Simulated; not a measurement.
Stepwise reaction of `COB(F)F` with hydrogen chloride, as a gas-phase model of exchange steps in deposition or etching. ΔE in kJ/mol.

Computed with an electronic-structure code on PBE0-D4/def2-TZVP structures; ΔE is electronic, products minus reactants. CBS: MP2 limit from def2 TZ/QZ plus the TZ coupled-cluster correction, frozen cores. This one scheme is used for every species. Functionals use def2-TZVPP. B3LYP here is the variant with VWN-RPA as its local correlation; programs differ in this. Each species was taken in one conformer, which may not be the lowest.

```tsv
step	reaction	PBE-D4	B3LYP-D4	ωB97M-V	CCSD(T)/CBS
2	`COB(F)Cl` + HCl → `COB(Cl)Cl` + H–F	52.0	61.4	60.6	54.0
```

Question: Give the row of step 1, `COB(F)F` + HCl → `COB(F)Cl` + H–F. (Best estimate.)

Answer: Computed: 
| step | reaction | PBE-D4 | B3LYP-D4 | ωB97M-V | CCSD(T)/CBS |
| --- | --- | --- | --- | --- | --- |
| 1 | `COB(F)F` + HCl → `COB(F)Cl` + H–F | 50.2 | 60.7 | 59.5 | 55.4 |

Question: By hand: ΔE of the 2 steps together at CCSD(T)/CBS.

Answer: (55.4) + (54.0) = 109.4 kJ/mol, or 54.7 kJ/mol a step.

In ΔE the steps differ by no more than 1.4 kJ/mol. All are uphill at CCSD(T)/CBS. PBE-D4 differs from CCSD(T)/CBS by -5.2 to -2.0 kJ/mol a step. Isolated molecules leave out the surface, adducts and barriers. Largest T1 diagnostic: 0.012.

Wall times of runs on species here (2 to 8 atoms): PBE-D4/def2-TZVPP single point (5 runs), 0.2 to 3.2 s each; B3LYP-D4/def2-TZVPP single point (5 runs), 0.25 to 7 s each; PBE0-D4/def2-TZVP relaxation (5 runs), 0.65 to 45 s each; PBE0-D4/def2-TZVP vibrational analysis (5 runs), 1.2 s to 2.5 min each. They ran on 2 threads (processor not recorded). The program was a development build.
